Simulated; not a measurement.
Consider the ligand exchange at the Sn–Cl bond: `[Cl][SnH3]` + `N=C=O` → `O=C=[N][SnH3]` + HCl.

Isolated molecules relaxed with PBE0-D4/def2-TZVP; ΔE leaves out vibrations. CCSD(T)/CBS adds triple-zeta CCSD(T) − MP2 to the extrapolated MP2 energy (def2 sets, frozen cores). This one scheme is used for every species. Functionals use def2-TZVPP. B3LYP here is the variant with VWN-RPA as its local correlation; programs differ in this. HSE06 is defined as in plane-wave codes. Elements past krypton have def2 core potentials. For Sn outer-core shells are correlated without core-valence functions, which leaves a few kJ/mol of doubt a bond. One conformer a species, not always the lowest.

| level | ΔE (kJ/mol) | difference from CCSD(T)/CBS |
| --- | --- | --- |
| LDA (SPW92) | 50.9 | 9.3 |
| PBE-D4 | 51.4 | 9.8 |
| revPBE-D4 | 49.0 | 7.4 |
| BLYP-D4 | 48.6 | 7.0 |
| r2SCAN-D4 | 50.7 | 9.1 |
| B97M-V | 50.3 | 8.7 |
| PBE0-D4 | 49.2 | 7.6 |
| r2SCANh-D4 | 50.0 | 8.4 |
| r2SCAN0-D4 | 49.0 | 7.4 |
| HSE06-D4 | 49.5 | 7.9 |
| BHLYP-D4 | 45.5 | 3.9 |
| CAM-B3LYP-D4 | 44.1 | 2.5 |
| ωB97X-V | 44.6 | 3.0 |
| B2PLYP | 43.9 | 2.3 |
| PBE-QIDH | 43.1 | 1.5 |
| PBE | 52.9 | 11.3 |
| revPBE | 53.2 | 11.6 |
| BLYP | 51.7 | 10.1 |
| r2SCAN | 51.3 | 9.7 |
| PBE0 | 50.6 | 9.0 |
| B3LYP | 49.8 | 8.2 |
| r2SCANh | 50.6 | 9.0 |
| r2SCAN0 | 49.6 | 8.0 |
| HSE06 | 50.9 | 9.3 |
| BHLYP | 47.0 | 5.4 |
| CAM-B3LYP | 45.6 | 4.0 |
| LC-ωPBE | 43.9 | 2.3 |
| RPA@PBE/def2-TZVPP | 32.7 | -8.9 |
| HF/def2-SVP | 46.9 | 5.3 |
| MP2/def2-SVP | 36.5 | -5.1 |
| CCSD/def2-SVP | 38.4 | -3.2 |
| CCSD(T)/def2-SVP | 38.1 | -3.5 |
| HF/def2-TZVPP | 43.4 | 1.8 |
| MP2/def2-TZVPP | 34.9 | -6.7 |
| SCS-MP2/def2-TZVPP | 34.2 | -7.4 |
| CCSD(T)/def2-TZVPP | 35.2 | -6.4 |
| HF/def2-QZVPP | 43.6 | 2.0 |
| SCS-MP2/def2-QZVPP | 38.0 | -3.6 |
| HF/CBS(def2) | 43.6 | 2.0 |
| CCSD/CBS(def2) | 42.0 | 0.4 |
| CCSD(T)/CBS | 41.6 | 0 |

Largest T1 diagnostic among the species: 0.018.

Leaving LDA and LC-ωPBE aside and taking each functional with its dispersion term where it has one, the values spread over 8.3 kJ/mol, from PBE-QIDH to PBE-D4. From BLYP to BHLYP (50 % exact exchange), in def2-TZVPP and without D4, ΔE moves by −4.7 kJ/mol.

CCSD(T)/CBS has its own doubt, a few kJ/mol and more with outer-core shells, so smaller differences from it don't rank the levels.

Wall-clock times of runs on species here (2 to 7 atoms): CCSD(T)/def2-SVP single point (4 runs), 0.1 to 2 s each on 2 to 4 threads; PBE-D4/def2-TZVPP single point (4 runs), 0.25 to 1.2 s each on 2 to 4 threads; LC-wPBE/def2-TZVPP single point, 1.3 s on 4 threads; r2SCANh-D4/def2-TZVPP single point (4 runs), 0.6 to 2.5 s each on 2 to 4 threads; CCSD(T)/def2-TZVPP single point (4 runs), 0.25 to 46 s each on 2 to 4 threads; PBE0-D4/def2-TZVP vibrational analysis (4 runs), 1.5 to 49 s each on 2 to 4 threads. The processor was Arm Neoverse V2 (where recorded). Some hosts were shared, and the program was a development build.
